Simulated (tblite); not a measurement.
C₄H₁₁AlAsF.
Bonds: C1–C2, C2–C3, C2–As4, As4–C5, As4–Al6, Al6–F7. Hydrogens: H8, H9, H10 on C1; H11 on C2; H12, H13, H14 on C3; H15, H16, H17 on C5; H18 on Al6.

Computed with GFN2-xTB (tblite), gas phase: L-BFGS steps from a force-field or distance-geometry start until the largest atomic force falls under 0.01 eV/Å.

Step 54: E = -610.1553 eV
```
atom  x, y, z in Å  |  force x, y, z in eV/Å
C1     -0.6931    0.0114   -1.6715   -0.034   0.021   0.001
C2     -1.0726   -0.2703   -0.2283    0.014  -0.042   0.105
C3     -2.0412    0.7750    0.3221   -0.026   0.041  -0.002
As4     0.4990   -0.4319    1.0558   -0.042  -0.044  -0.038
C5      1.6620   -1.7161    0.0460   -0.044   0.005  -0.009
Al6     1.7144    1.4007    0.0307   -0.021   0.035  -0.004
F7      3.2200    1.1467   -0.6189   -0.034   0.018   0.000
H8     -0.1126    0.9408   -1.7399    0.026   0.015  -0.027
H9     -0.0992   -0.8060   -2.0790    0.034   0.042  -0.031
H10    -1.5767    0.1240   -2.3019   -0.024  -0.005   0.030
H11    -1.5796   -1.2434   -0.2043   -0.027  -0.036  -0.002
H12    -1.5607    1.7524    0.4159    0.071  -0.064  -0.035
H13    -2.9082    0.8903   -0.3310    0.028  -0.041  -0.001
H14    -2.3987    0.4739    1.3104    0.065   0.031  -0.042
H15     1.1973   -2.7029    0.0113    0.012   0.016   0.041
H16     2.6114   -1.8051    0.5785   -0.051  -0.009  -0.045
H17     1.8709   -1.4010   -0.9774    0.033   0.013   0.050
H18     1.2589    2.8676   -0.1601    0.020   0.004   0.010
```

Step 55: E = -610.1570 eV
```
atom  x, y, z in Å  |  force x, y, z in eV/Å
C1     -0.6941    0.0130   -1.6741   -0.021  -0.028   0.010
C2     -1.0717   -0.2703   -0.2299    0.041  -0.041   0.117
C3     -2.0377    0.7759    0.3221   -0.018   0.025  -0.009
As4     0.4998   -0.4323    1.0551   -0.059  -0.027  -0.032
C5      1.6605   -1.7155    0.0468   -0.031  -0.026  -0.004
Al6     1.7125    1.4012    0.0313   -0.002   0.030  -0.004
F7      3.2192    1.1480   -0.6178   -0.049   0.024   0.003
H8     -0.1168    0.9449   -1.7491    0.000  -0.007  -0.003
H9     -0.0969   -0.8038   -2.0807    0.016   0.065  -0.025
H10    -1.5815    0.1172   -2.3000   -0.017   0.008   0.010
H11    -1.5798   -1.2434   -0.2037   -0.014  -0.022  -0.020
H12    -1.5530    1.7516    0.4119    0.047  -0.060  -0.027
H13    -2.9052    0.8881   -0.3301    0.014  -0.016  -0.006
H14    -2.3945    0.4754    1.3110    0.073   0.041  -0.041
H15     1.1947   -2.7018    0.0151    0.011   0.008   0.032
H16     2.6100   -1.8061    0.5779   -0.039  -0.007  -0.031
H17     1.8711   -1.4040   -0.9767    0.026   0.022   0.027
H18     1.2547    2.8678   -0.1505    0.021   0.012   0.003
```

Step 56: E = -610.1588 eV
```
atom  x, y, z in Å  |  force x, y, z in eV/Å
C1     -0.6959    0.0143   -1.6761   -0.016  -0.043   0.021
C2     -1.0697   -0.2713   -0.2299    0.042  -0.033   0.064
C3     -2.0332    0.7768    0.3219    0.011  -0.007  -0.029
As4     0.4991   -0.4335    1.0531   -0.044   0.001  -0.010
C5      1.6582   -1.7149    0.0472   -0.015  -0.048   0.002
Al6     1.7098    1.4023    0.0300    0.005   0.023   0.012
F7      3.2186    1.1514   -0.6157   -0.058   0.027   0.001
H8     -0.1224    0.9494   -1.7602   -0.035  -0.036   0.033
H9     -0.0946   -0.7996   -2.0833    0.006   0.060  -0.026
H10    -1.5883    0.1095   -2.2965    0.001   0.017  -0.004
H11    -1.5808   -1.2435   -0.2051    0.000  -0.012  -0.024
H12    -1.5430    1.7497    0.4052    0.024  -0.034  -0.019
H13    -2.9013    0.8837   -0.3287   -0.010   0.014  -0.017
H14    -2.3868    0.4788    1.3114    0.064   0.044  -0.006
H15     1.1907   -2.6997    0.0212    0.004  -0.019   0.013
H16     2.6070   -1.8074    0.5776   -0.013  -0.006  -0.004
H17     1.8735   -1.4094   -0.9762    0.009   0.034   0.000
H18     1.2505    2.8696   -0.1372    0.022   0.018  -0.006
```

Step 57: E = -610.1597 eV
```
atom  x, y, z in Å  |  force x, y, z in eV/Å
C1     -0.6975    0.0143   -1.6760    0.008  -0.056   0.020
C2     -1.0687   -0.2729   -0.2287    0.020  -0.026   0.002
C3     -2.0310    0.7768    0.3212    0.023  -0.030  -0.025
As4     0.4978   -0.4341    1.0511   -0.018   0.014   0.011
C5      1.6566   -1.7157    0.0469    0.001  -0.040   0.008
Al6     1.7084    1.4035    0.0285   -0.002   0.016   0.026
F7      3.2182    1.1548   -0.6147   -0.052   0.024  -0.005
H8     -0.1254    0.9499   -1.7631   -0.042  -0.026   0.048
H9     -0.0927   -0.7967   -2.0848   -0.012   0.054  -0.023
H10    -1.5917    0.1074   -2.2939    0.003   0.013  -0.011
H11    -1.5823   -1.2439   -0.2069    0.008  -0.014  -0.014
H12    -1.5381    1.7477    0.4012    0.022  -0.006  -0.017
H13    -2.8996    0.8816   -0.3280   -0.022   0.025  -0.028
H14    -2.3827    0.4813    1.3113    0.054   0.042   0.018
H15     1.1886   -2.6997    0.0245    0.000  -0.035  -0.003
H16     2.6048   -1.8076    0.5776   -0.001  -0.009   0.014
H17     1.8762   -1.4122   -0.9760   -0.009   0.032  -0.011
H18     1.2504    2.8716   -0.1316    0.020   0.021  -0.010
```

Task: Estimate the geometry and energy of step 58. (The exact step hangs on the optimiser's Hessian estimate; all steps are aligned on step 57, rigid shifts and turns removed.)

Result: E = -610.1606 eV, largest force 0.081 eV/Å
```
atom  x, y, z in Å  |  force x, y, z in eV/Å
C1     -0.6989    0.0129   -1.6756   -0.001  -0.017   0.006
C2     -1.0678   -0.2750   -0.2275   -0.012  -0.017  -0.056
C3     -2.0289    0.7767    0.3202    0.030  -0.032  -0.026
As4     0.4965   -0.4351    1.0490    0.010   0.015   0.030
C5      1.6553   -1.7179    0.0465    0.009  -0.020   0.008
Al6     1.7070    1.4054    0.0281   -0.020   0.011   0.038
F7      3.2167    1.1603   -0.6146   -0.035   0.018  -0.012
H8     -0.1298    0.9504   -1.7647   -0.048  -0.023   0.061
H9     -0.0902   -0.7931   -2.0858   -0.008   0.018  -0.031
H10    -1.5945    0.1041   -2.2929    0.021   0.004   0.000
H11    -1.5846   -1.2443   -0.2085    0.014  -0.022  -0.001
H12    -1.5331    1.7457    0.3983    0.023   0.017  -0.022
H13    -2.8981    0.8816   -0.3280   -0.020   0.027  -0.029
H14    -2.3788    0.4849    1.3110    0.038   0.030   0.044
H15     1.1878   -2.7018    0.0275   -0.004  -0.043  -0.017
H16     2.6029   -1.8081    0.5778    0.013  -0.012   0.028
H17     1.8783   -1.4153   -0.9761   -0.025   0.024  -0.011
H18     1.2515    2.8746   -0.1261    0.015   0.023  -0.011
```

The energy changes by -0.0009 eV. The first-order estimate −F·Δx gives -0.0012 eV and the mean of the old and new forces, exact on a quadratic surface, -0.0009 eV. The step makes an angle of 66° with the force vector and moves no atom by more than 0.006 Å.

What follows is the cost of the whole relaxation. Hardware: one thread, Arm Neoverse N1 (aarch64), no GPU, shared host with 64 logical CPUs at a one-minute load of 58. Cost: 1.9 s of wall time.
